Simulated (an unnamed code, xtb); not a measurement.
# Relative energy of two isomers of C5H7BFN

Structure I: `CBn1cccc1F`, a singlet. Structure II: `CC#CCC#[N+][BH2-]F`, a singlet. Both are isolated molecules in the gas phase, relaxed with B3LYP-D3(BJ)/def2-SVP, each in the lowest conformer that the search found.

Task: Which of the two would you expect CCSD(T)/def2-SVP + ΔMP2/def2-TZVPP electronic energies to favour?

Result: Structure I; the calculation gives E(II) − E(I) = +30.7 kcal/mol.

The same difference at several levels:

| level | geometry | E(II) − E(I) (kcal/mol) | departure from the last row (kcal/mol) | job, with rough time for the two |
| --- | --- | --- | --- | --- |
| B3LYP-D3(BJ)/def2-SVP | B3LYP-D3(BJ)/def2-SVP | +38.7 | +8.0 | optimisation, 7.3 min |
| HF/def2-SVP | B3LYP-D3(BJ)/def2-SVP | +30.4 | −0.3 | part of the CCSD(T) run |
| MP2/def2-SVP | B3LYP-D3(BJ)/def2-SVP | +29.2 | −1.5 | part of the CCSD(T) run |
| CCSD(T)/def2-SVP | B3LYP-D3(BJ)/def2-SVP | +30.2 | −0.5 | single point |
| CCSD(T)/def2-SVP + ΔMP2/def2-TZVPP | B3LYP-D3(BJ)/def2-SVP | +30.7 |  | single point, 4.2 min |

As drawn, II has 3 C–C, 1 C≡C, 1 C≡N, 1 B–F, 1 B–H in place of 1 C–B, 2 C∷N, 3 C∷C, 1 C–F, 1 C–H (∷ is an aromatic bond). Structure I has a 5-membered ring (with an aromatic ring), II no ring.

None of the levels shown reverses the order. The largest departure from CCSD(T)/def2-SVP + ΔMP2/def2-TZVPP is that of B3LYP-D3(BJ)/def2-SVP, 8.0 kcal/mol. Levels run at GFN2-xTB geometries aren't shown. The last row adds to CCSD(T) the change of the MP2 difference between the two basis sets, here +0.5 kcal/mol.

With thermal terms from frequencies at re-optimised GFN2-xTB minima (ideal gas, soft modes damped towards free rotors, one conformer each, 298.15 K, 1 atm): the zero-point term adds −3.9 kcal/mol; ΔH is +28.5 and ΔG +23.8 kcal/mol.

The correlated steps freeze 8 core orbitals. Run with the unnamed code, xtb 6.7.1; the last row on 2 threads of AMD EPYC 7R43 64-Core Processor (Zen 3) on a shared host.

Wall-clock times with 15 atoms in the input: unnamed code (10 runs), 0.71 s to 6.6 min each. They ran on 2 threads of AMD EPYC 7R43 (Zen 3). The machines were shared with other jobs. The unnamed code was a development build.
